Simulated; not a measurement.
`CS[SiH2]I` + `CO[SiH](Cl)Cl` → `CO[SiH2]SC` + `Cl[SiH](Cl)I`  (redistribution)

Computed with an electronic-structure code on PBE0-D4/def2-TZVP structures; ΔE is electronic, products minus reactants. CCSD(T)/CBS adds triple-zeta CCSD(T) − MP2 to the extrapolated MP2 energy (def2 sets, frozen cores). DFT in def2-TZVPP. B3LYP here is the variant with VWN-RPA as its local correlation; programs differ in this. Elements past krypton have def2 core potentials. For I outer-core shells are correlated without core-valence functions, which leaves a few kJ/mol of doubt a bond. Each species was taken in one conformer, which may not be the lowest.

| level | ΔE (kJ/mol) | difference from CCSD(T)/CBS |
| --- | --- | --- |
| LDA (SPW92) | 25.6 | -0.8 |
| revPBE-D4 | 22.9 | -3.5 |
| r2SCAN-D4 | 26.6 | 0.2 |
| B97M-V | 25.2 | -1.2 |
| PBE0-D4 | 25.8 | -0.6 |
| B3LYP-D4 | 25.4 | -1.0 |
| r2SCANh-D4 | 27.1 | 0.7 |
| CAM-B3LYP-D4 | 26.3 | -0.1 |
| ωB97M-V | 26.0 | -0.4 |
| BLYP | 23.4 | -3.0 |
| B3LYP | 25.2 | -1.2 |
| r2SCANh | 27.1 | 0.7 |
| CCSD(T)/def2-SVP | 29.0 | 2.6 |
| MP2/def2-TZVPP | 26.3 | -0.1 |
| MP2/CBS(def2) | 25.8 | -0.6 |
| CCSD/CBS(def2) | 26.8 | 0.4 |
| CCSD(T)/CBS | 26.4 | 0 |

Largest T1 diagnostic among the species: 0.011.

In def2-TZVPP, CCSD(T) changes the Hartree–Fock value by −3.6 kJ/mol (the triples alone add −0.4 kJ/mol) and MP2 changes it by −4.2 kJ/mol. Leaving LDA and LC-ωPBE aside and taking each functional with its dispersion term where it has one, the values, not all of them listed here, spread over 5.0 kJ/mol, from revPBE-D4 to r2SCAN0-D4.

CCSD(T)/CBS has its own doubt, a few kJ/mol and more with outer-core shells, so smaller differences from it don't rank the levels.

Wall-clock times of runs on species here (5 to 13 atoms): revPBE-D4/def2-TZVPP single point (4 runs), 2 to 11 s each on 2 to 4 threads, plus one NVIDIA H100 GPU for one of the runs; PBE0-D4/def2-TZVP vibrational analysis (4 runs), 73 s to 2.5 min each on 2 to 4 threads, plus one NVIDIA H100 GPU for one of the runs. They ran on AMD EPYC 7R13 or Arm Neoverse V1 (where recorded). Some hosts and some GPUs were shared with other jobs. The program was a development build.
